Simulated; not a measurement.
Input (B3LYP/def2-TZVPD):

Input:
```yaml
crystal:
  periodic: [false, false, false]
  atoms:
    - {symbol: Al, position_ang: [-0.00000000, -0.00000000, -0.58860116]}
    - {symbol: O, position_ang: [-0.00000000, -0.00000000, -2.18527441]}
    - {symbol: Cl, position_ang: [0.00000000, 0.00000000, 1.47847120]}
basis:
  gaussian:
    orbitals: def2-TZVPD
hamiltonian:
  xc: {name: B3LYP}
total_charge: -1
magnetization: {spin_polarized: true, initial_magnetization: 1}
```

Output:

```
Functional definition: B3LYP
integrals: 0.05 GiB planned
760 factors; their error is unknown
mean field: 0.56 GiB planned
mean field evaluation 1: about -21167.8460 eV, gradient 2.8e1 eV
mean field evaluation 2: about -21055.4446 eV, gradient 1.3e2 eV
mean field evaluation 4: about -21171.3460 eV, gradient 5.3e0 eV
mean field evaluation 8: about -21171.4533 eV, gradient 3.6e-2 eV
mean field evaluation 16: about -21171.4882 eV, gradient 1.5e-4 eV
mean field -21171.48824581 eV, -778.0378424835 hartree, gradient 3.3e-5 eV, S^2 0.754159; 0 other end points of the search recorded, 0 dependent functions left out
reference -21171.48843703 eV, -778.0378495104 hartree; 20, 19 occupied and 109, 110 virtual orbitals, 760 factors
Total energy: -21171.48843703 eV, -778.0378495104 hartree
```

This state (charge -1, doublet) is run at the relaxed geometry of the species with charge 0 and multiplicity 1.
